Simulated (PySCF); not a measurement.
PySCF was given this input:
```python
from pyscf import gto, scf, dft

mol = gto.Mole()
mol.atom = '''
    C     0.60447833    1.81370092   -0.00520818
    C     0.63138890    0.55784095    0.00271109
    C    -0.61301103   -0.33921788    0.02375187
    C    -0.54357050   -1.65956607   -0.04178123
    H    -0.15243873    2.65938149    0.00819807
    H     1.57594398   -0.02996713   -0.02640403
    H    -1.55947497    0.11092720   -0.00262439
    H     0.47629123   -2.15967870    0.02935282
    H    -1.36964603   -2.27604029   -0.00402826
'''
mol.basis = '6-31g'
mol.spin = 1
mol.verbose = 4
mol.build()

mf = dft.UKS(mol)
mf.xc = 'r2scan'
mf.kernel()
g = mf.nuc_grad_method()
grad = g.kernel()
```

### Question
What is the computed HOMO energy (PySCF with R2SCAN/6-31G, gradient)?

### Answer
-5.55 eV

### Question
What number of basis functions does R2SCAN/6-31G, gradient give?

### Answer
46

The HOMO energy belongs to the state on which the SCF converged, which isn't shown to be the lowest.

### Question
Roughly what does it cost on one core?

### Answer
about 17 core-seconds (a rough figure).
